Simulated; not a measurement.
A set of 12 reactions (group exchange), with CCSD(T)/CBS values in kJ/mol:

```json
{"reaction": "`[CH3][Al]([NH2])[SH]` + `O=CO` → `[CH3][Al]([OH])[SH]` + `NC=O`", "ΔE": "-51.8"}
{"reaction": "`CO[SiH2][Si](O)(O)F` + `BO` → `CO[SiH2]BO` + `O[SiH](O)F`", "ΔE": "-0.5"}
{"reaction": "`F[CH]([AlH2])[SiH3]` + `C#C[SiH3]` → `C#C[SiH2][CH](F)[AlH2]` + SiH₄", "ΔE": "-23.8"}
{"reaction": "`C[SiH2]C[S][AlH2]` + GeH₄ → `C[SiH2][GeH3]` + `C[S][AlH2]`", "ΔE": "-46.6"}
{"reaction": "`CO[Si](O)(O)O` + `C=CSC=O` → `C=CS[Si](O)(O)O` + `COC=O`", "ΔE": "19.2"}
{"reaction": "`C=C[SiH](Cl)Br` + `C=C` → `C=C[SiH](Br)C=C` + HCl", "ΔE": "90.7"}
{"reaction": "`[NH2][GaH][CH2]F` + `[SnH4]` → `F[CH2][GaH][SnH3]` + NH₃", "ΔE": "-8.7"}
{"reaction": "`N=CBCCF` + BH₃ → `BBC=N` + `CCF`", "ΔE": "8.5"}
{"reaction": "`CCCCC(=O)O` + CH₄ → `CCCC(=O)O` + `CC`", "ΔE": "12.5"}
{"reaction": "`C[SiH](S)CO` + CH₄ → `C[SiH](C)CO` + H₂S", "ΔE": "77.2"}
{"reaction": "`[CH3][Al]([NH2])[SH]` + `C=O` → `[CH3][Al]([NH2])[CH]=O` + H₂S", "ΔE": "131.7"}
{"reaction": "`NC(S)[SiH2]Cl` + `C[SiH3]` → `NC(S)C[SiH3]` + `[SiH3]Cl`", "ΔE": "31.3"}
```

Calculated with an electronic-structure code (gas phase, PBE0-D4/def2-TZVP geometries, no zero-point term in ΔE). CCSD(T)/CBS adds triple-zeta CCSD(T) − MP2 to the extrapolated MP2 energy (def2 sets, frozen cores). This one scheme is used for every species. Functionals use def2-TZVPP. B3LYP here is the variant with VWN-RPA as its local correlation; programs differ in this. def2 core potentials past Kr. For Br, Ga, Ge, Sn outer-core shells are correlated without core-valence functions, which leaves a few kJ/mol of doubt a bond. Scalar relativity is left out up to krypton. One conformer a species, not always the lowest.

Problem. Give the mean, mean absolute and largest difference (level minus CCSD(T)/CBS, kJ/mol) for: PBE-D4, PBE0-D4, B3LYP-D4, ωB97X-V, ωB97M-V, B2PLYP, PBE, PBE0, B3LYP, HF/def2-TZVPP, MP2/def2-TZVPP, CCSD/def2-TZVPP, CCSD(T)/def2-TZVPP, HF/CBS(def2). (An estimate is asked.)

Solution. The calculation gave: 
```
             level  mean  mean absolute  largest
            PBE-D4  -3.7            6.5    -23.6
           PBE0-D4  -2.4            4.7    -13.6
          B3LYP-D4  -0.8            3.7    -10.2
           ωB97X-V  -0.6            2.5     -8.5
           ωB97M-V  -0.2            2.4     -6.3
            B2PLYP   0.5            3.7      8.0
               PBE  -3.8            6.3    -27.1
              PBE0  -2.5            4.5    -16.8
             B3LYP  -0.9            6.8    -15.5
     HF/def2-TZVPP   2.5            7.3     20.4
    MP2/def2-TZVPP   1.9            3.3      8.1
   CCSD/def2-TZVPP   0.0            2.3      6.3
CCSD(T)/def2-TZVPP   0.0            2.2      6.5
      HF/CBS(def2)   2.7            7.4     20.8
```

The largest T1 diagnostic in the set is 0.016, for `C=CSC=O` (customary mark 0.02).

CCSD(T)/CBS is a level of theory with its own doubt, and the functionals carry their triple-zeta basis error, so these figures describe this set and don't rank the functionals.

Wall times of runs on species here (2 to 17 atoms): PBE-D4/def2-TZVPP single point (45 runs), 0.2 to 6.5 s each on 2 to 4 threads, plus one NVIDIA H100 GPU for 5 of the runs; B3LYP-D4/def2-TZVPP single point (45 runs), 0.25 to 11 s each on 2 to 4 threads, plus one NVIDIA H100 GPU for 5 of the runs; B97M-V/def2-TZVPP single point (35 runs), 0.55 to 19 s each on 2 to 4 threads, plus one NVIDIA H100 GPU for 2 of the runs; wB97M-V/def2-TZVPP single point (45 runs), 0.7 to 24 s each on 2 to 4 threads, plus one NVIDIA H100 GPU for 5 of the runs; CCSD(T)/def2-TZVPP single point (45 runs), 0.25 s to 18 min each on 2 to 4 threads, plus one NVIDIA H100 GPU for 8 of the runs; PBE0-D4/def2-TZVP vibrational analysis (34 runs), 1.5 s to 5.5 min each on 2 to 4 threads, plus one NVIDIA H100 GPU for one of the runs. They ran on various AMD EPYC, Arm Neoverse and Intel Xeon processors (where recorded). Some hosts and some GPUs were shared, so the times are rough. The program was a development build.
